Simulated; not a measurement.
**Nudged elastic band run: FGe2H5**

The input (input.yaml):

```yaml
crystal:
  periodic: [false, false, false]
  atoms:
    - { symbol: Ge, position_ang: [0.42348, 0.089544, 0.002839] }
    - { symbol: Ge, position_ang: [1.111075, -0.021208, 2.344439] }
    - { symbol: H, position_ang: [-0.115159, -0.268211, 3.243897] }
    - { symbol: H, position_ang: [2.127681, -1.162162, 2.540885] }
    - { symbol: H, position_ang: [1.770867, 1.314699, 2.748571] }
    - { symbol: H, position_ang: [1.604706, 0.220461, -0.984274] }
    - { symbol: H, position_ang: [-0.643076, 1.170286, -0.282891] }
    - { symbol: F, position_ang: [-0.343374, -1.449507, -0.370965] }
basis:
  gaussian: { orbitals: def2-SVP }
hamiltonian:
  xc: b3lyp
neb:
  order_check: false
  images: 9
  f_tol: 0.03
  max_iterations: 60
  initial_path: linear
  final_atoms:
    - { symbol: Ge, position_ang: [-0.40262719, 0.24608108, -0.71257509] }
    - { symbol: Ge, position_ang: [1.1924874, 0.17195666, 2.2492003] }
    - { symbol: H, position_ang: [0.0453343, -0.36121292, 3.11646451] }
    - { symbol: H, position_ang: [2.06389831, -0.94810272, 1.67583896] }
    - { symbol: H, position_ang: [2.03497075, 1.21648155, 3.00523196] }
    - { symbol: H, position_ang: [0.51248844, 0.95397083, 1.05960532] }
    - { symbol: H, position_ang: [1.101935, -0.0434581, -1.22933723] }
    - { symbol: F, position_ang: [-0.61228703, -1.34181438, 0.07807228] }
```

Run as:

```bash
$ dft run input.yaml --threads 2 --pin off --max-ram 3072MiB --backend cpu --events-out ev --progress --plain --runs-dir out
```

Output, in part (warnings, iteration lines, the closing report on the highest movable image, with atoms numbered from 0):

```
NEB end point (image 0): max|allowed force component| = 4.128e-3 eV/Å (the criterion of neb.relax_end_points is 1.000e-2)
NEB end point (image 10): max|allowed force component| = 2.208e-2 eV/Å (the criterion of neb.relax_end_points is 1.000e-2)
NEB iter   1: max|band force component| = 2.694e0 eV/Å  barrier→ = 2.8396 eV  barrier← = 1.7817 eV  Δτ_max = 0.2000 Å  (287 SCF iters)
NEB iter   2: max|band force component| = 2.160e0 eV/Å  barrier→ = 2.3521 eV  barrier← = 1.2942 eV  Δτ_max = 0.2000 Å  (258 SCF iters)
NEB iter   3: max|band force component| = 2.728e0 eV/Å  barrier→ = 2.1818 eV  barrier← = 1.1240 eV  Δτ_max = 0.1014 Å  (243 SCF iters)
NEB iter   4: max|band force component| = 7.026e-1 eV/Å  barrier→ = 2.0906 eV  barrier← = 1.0327 eV  Δτ_max = 0.2000 Å  (236 SCF iters)
NEB iter   5: max|band force component| = 9.586e-1 eV/Å  barrier→ = 1.9945 eV  barrier← = 0.9366 eV  Δτ_max = 0.1012 Å  (239 SCF iters)
NEB iter   6: max|band force component| = 5.519e-1 eV/Å  barrier→ = 1.8581 eV  barrier← = 0.8003 eV  Δτ_max = 0.2000 Å  (239 SCF iters)
NEB iter   7: max|band force component| = 1.294e0 eV/Å  barrier→ = 1.9611 eV  barrier← = 0.9032 eV  Δτ_max = 0.0994 Å  (247 SCF iters)
NEB iter   8: max|band force component| = 4.445e-1 eV/Å  barrier→ = 1.9426 eV  barrier← = 0.8847 eV  CI = image 4  Δτ_max = 0.1791 Å  (226 SCF iters)
NEB iter   9: max|band force component| = 2.085e-1 eV/Å  barrier→ = 1.9385 eV  barrier← = 0.8806 eV  CI = image 4  Δτ_max = 0.1047 Å  (229 SCF iters)
NEB iter  10: max|band force component| = 8.130e-2 eV/Å  barrier→ = 1.9376 eV  barrier← = 0.8797 eV  CI = image 4  Δτ_max = 0.1051 Å  (227 SCF iters)
NEB iter  11: max|band force component| = 1.701e-1 eV/Å  barrier→ = 1.9369 eV  barrier← = 0.8790 eV  CI = image 4  Δτ_max = 0.0521 Å  (228 SCF iters)
NEB iter  12: max|band force component| = 1.320e-1 eV/Å  barrier→ = 1.9359 eV  barrier← = 0.8780 eV  CI = image 4  Δτ_max = 0.0522 Å  (224 SCF iters)
NEB iter  13: max|band force component| = 4.750e-2 eV/Å  barrier→ = 1.9357 eV  barrier← = 0.8778 eV  CI = image 4  Δτ_max = 0.0508 Å  (227 SCF iters)
NEB iter  14: max|band force component| = 4.402e-2 eV/Å  barrier→ = 1.9357 eV  barrier← = 0.8778 eV  CI = image 4  Δτ_max = 0.0295 Å  (212 SCF iters)
NEB iter  15: max|band force component| = 4.848e-2 eV/Å  barrier→ = 1.9357 eV  barrier← = 0.8778 eV  CI = image 4  Δτ_max = 0.0147 Å  (201 SCF iters)
NEB iter  16: max|band force component| = 4.224e-2 eV/Å  barrier→ = 1.9357 eV  barrier← = 0.8778 eV  CI = image 4  Δτ_max = 0.0147 Å  (189 SCF iters)
NEB iter  17: max|band force component| = 2.241e-2 eV/Å  barrier→ = 1.9357 eV  barrier← = 0.8778 eV  CI = image 4  Δτ_max = 0.0000 Å  (427 SCF iters)
Total energy: -115819.86418757 eV, -4256.3015033697 hartree
Atom 0 at    -0.473936     0.212361     0.426425 Å, force     0.000283     0.000293    -0.000360 eV/Å
Atom 1 at     1.350535    -0.049997     2.139011 Å, force     0.000155     0.000121    -0.001477 eV/Å
Atom 2 at     0.586406    -0.458961     3.424121 Å, force     0.000025    -0.000042     0.000597 eV/Å
Atom 3 at     2.448594    -1.102584     1.893974 Å, force    -0.000040     0.000059     0.000625 eV/Å
Atom 4 at     1.899773     1.380610     2.263434 Å, force    -0.000340    -0.000704    -0.000186 eV/Å
Atom 5 at     1.254662     0.076323     0.191407 Å, force     0.000029     0.000472     0.000261 eV/Å
Atom 6 at    -0.235246     1.174070    -0.779107 Å, force    -0.000137    -0.000240     0.000378 eV/Å
Atom 7 at    -0.894588    -1.337920    -0.316763 Å, force     0.000025     0.000039     0.000163 eV/Å
Dipole moment:     0.271867     0.327057     0.361050 e Å
```

It converged. Another band between the same ends (9 images) ends at a top of the same energy, where a vibrational analysis finds 1 clearly imaginary mode. The orbitals stay closed-shell, which can raise the energy where a bond breaks towards radicals; this wasn't checked here.

Final band (atoms are numbered from 1 in the order of the input):

```csv
image,path coordinate (Å),energy (kJ/mol),Ge1–Ge2 (Å),Ge1–H6 (Å),Ge2–H6 (Å)
0,0.00,0.0,2.44,1.54,3.37
1,0.60,4.0,2.44,1.54,3.22
2,1.19,30.7,2.43,1.54,2.86
3,1.79,112.8,2.42,1.56,2.39
4,2.39,186.8,2.52,1.75,1.95
5,2.98,140.1,2.89,1.98,1.63
6,3.57,113.2,3.35,2.17,1.56
7,4.16,109.3,3.58,2.22,1.56
8,4.75,106.6,3.60,2.20,1.56
9,5.34,103.5,3.51,2.17,1.57
10,5.93,102.1,3.36,2.12,1.58
```

The run took 5.8 min on 2 threads of Arm Neoverse V2, on a shared host, peak memory 0.24 GiB.
